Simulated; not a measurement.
Results of a calculation; reference values are marked as such.
Question: The mean radii <r> (bohr) of the occupied orbitals of an atom or ion are listed with their occupations. Code: a radial shooting solver on a logarithmic mesh with Libxc functionals. Model: non-relativistic Kohn-Sham, PBE, spin-unpolarised, spherical densities, point nucleus.

orbital  occ.      <r>
1s          2  0.01399
2s          2  0.05819
2p          6  0.04898
3s          2   0.1431
3p          6   0.1352
3d         10   0.1164
4s          2   0.2966
4p          6   0.2937
4d         10   0.2851
4f         14   0.2637
5s          2   0.5761
5p          6   0.5890
5d         10   0.6185
5f          7   0.6840
6s          2    1.086
6p          6    1.136

Name the element and its charge.

Answer: Z = 108, hassium, charge +15: Hs15+ in [Rn] 5f7. The 1s radius gives Z: for a bare nucleus <r> = 1.5/Z, 0.01389 bohr for Z = 108, and screening makes it slightly larger (0.01399 here). The occupations add up to 93, and the charge is Z minus that.

Time and hardware: the run behind this needed 0.16 s (wall time) on one thread (processor not recorded).
